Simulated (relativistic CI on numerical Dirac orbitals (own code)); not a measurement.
Level scheme of Cf27+

Calculated at this level of theory: Dirac-Coulomb-Breit CI, separate exchange-only KLI orbitals for each configuration, model QED (radiative potential, 1s self-energy scaled to tabulated hydrogen-like ionisation energies), unscaled Slater integrals (own radial code, finite nucleus).

CI space (outside the closed core [Kr] 4d10 4f14): 5s²5p⁶5d³, 5s²5p⁶5d²5f, 5s²5p⁵5d⁴, 5s²5p⁶5d²6s, 5s²5p⁶5d²5g, 5s5p⁶5d⁴, 5s²5p⁵5d³5f, 5s²5p⁶5d²6p, 5s²5p⁶5d5f6s, 5s²5p⁵5d³5g, 5s5p⁶5d³5f, 5s²5p⁶5d6s6p, 5s²5p⁶5d²6d, 5s²5p⁵5d³6s, 5s²5p⁶5d5f5g, 5s5p⁶5d³5g, 5s²5p⁶5d²6f, 5s²5p⁶5d²7s, 5s²5p⁶5d5g6p, 5s²5p⁶5d²7p, 5s²5p⁶5d²6g, 5s²5p⁶5d²7d, 5s²5p⁶5d5f², 5s²5p⁶5f³, 5s²5p⁶5f²6s, 5s²5p⁶5f²5g, 5s²5p⁵5d5f³, 5s²5p⁶5d6s², 5s²5p⁶5f6s², 5s²5p⁶5g6s², 5s²5p⁵5d5f6s², 5s²5p⁶5d6p², 5s²5p⁶5f6p², 5s²5p⁶6s6p², 5s²5p⁶5g6p², 5s²5p⁵5d5f6p². Double excitations out of closed p, d and f shells are left out; levels of such configurations are missing from the list, as are those of other unlisted configurations, and high levels can miss mixing partners. These lack a partner that the ground configuration has and come out too high: 5s²5p⁶5d²6p, 5s²5p⁵5d³5g, 5s5p⁶5d³5f, 5s²5p⁶5d²6d, 5s²5p⁵5d³6s.

The lowest level is 5s²5p⁶5d³ ⁴F3/2, with 46 % of that term; Hund's rules for 5s²5p⁶5d³ give ⁴F with J = 3/2, in agreement.

```tsv
No.	Configuration	Term	J	E (cm⁻¹)	%	Lifetime (s)
1	5s²5p⁶5d³	⁴F	3/2	0	46	
2	5s²5p⁶5d³	⁴F	5/2	114507	82	2.76e-05
3	5s²5p⁶5d³	⁴P	3/2	126895	39	3.46e-05
4	5s²5p⁶5d³	²G	7/2	136417	48	5.36e-03
5	5s²5p⁶5d³	²H	9/2	137140	46	3.74e+02
6	5s²5p⁶5d³	⁴P	1/2	138389	58	9.02e-05
7	5s²5p⁶5d³	²D	5/2	185678	41	2.11e-04
8	5s²5p⁶5d³	⁴F	7/2	249271	65	1.46e-05
9	5s²5p⁶5d³	⁴F	9/2	259339	50	2.52e-05
10	5s²5p⁶5d³	⁴P	3/2	269174	40	1.22e-05
11	5s²5p⁶5d³	²P	1/2	275214	58	1.87e-05
12	5s²5p⁶5d³	⁴P	5/2	277426	39	2.37e-05
13	5s²5p⁶5d³	²H	11/2	279554	99	6.12e-05
14	5s²5p⁶5d³	²D	5/2	295729	45	3.85e-05
15	5s²5p⁶5d³	²F	7/2	297635	78	4.71e-05
16	5s²5p⁶5d³	²D	3/2	341115	77	2.08e-05
17	5s²5p⁶5d³	²G	9/2	393794	50	1.21e-05
18	5s²5p⁶5d³	²D	3/2	422139	45	1.13e-05
19	5s²5p⁶5d³	²D	5/2	446579	61	8.87e-06
20	5p⁵5d⁴(3P)	⁴P°	3/2	970223	21	2.52e-10
21	5p⁵5d⁴(5D)	⁶D°	5/2	1065728	30	2.31e-10
22	5p⁵5d⁴(5D)	⁶D°	7/2	1086846	23	2.26e-10
23	5p⁵5d⁴(5D)	⁴P°	1/2	1087693	28	9.19e-11
24	5p⁵5d⁴(3F)	⁴F°	9/2	1090252	30	3.15e-10
25	5p⁵5d⁴(3P)	²D°	3/2	1093357	26	2.28e-10
26	5p⁵5d⁴(3F)	⁴G°	11/2	1106616	34	4.10e-10
27	5p⁵5d⁴(1G)	²G°	7/2	1107990	24	2.09e-10
28	5p⁵5d⁴(3G)	⁴F°	5/2	1120394	26	1.59e-10
29	5p⁵5d⁴(3F)	⁴D°	3/2	1124433	23	2.18e-10
30	5p⁵5d⁴(3F)	⁴D°	5/2	1135533	26	1.11e-10
```

Energies count from the lowest computed level; ° marks odd parity; lifetimes are radiative, by E1, M1, E2, M2, E3 decay to levels of this space only. Percentages are summed over parent terms; the parents shown are those of the largest component, closed shells are left out there.

The mean weight of the leading LS term, summed over parents, in these 30 levels is 45 %, and that of the leading jj configuration (from the same eigenvectors) 95 %, so jj coupling describes them better and the LS labels are nominal.

At this charge energies of transitions that change n are usually good to better than 1 %, and those within a shell (Δn = 0) to a few per cent. Terms inside the open d or f shell come out 10 to 20 % too wide with unscaled integrals.

LS names give the leading component of a level, which can be under half, so a name can repeat, a term be missing and a line seem to break the LS rules.

Time and hardware: the calculation behind this took 15 s on one thread of Arm Neoverse V1. The host was shared with other jobs.
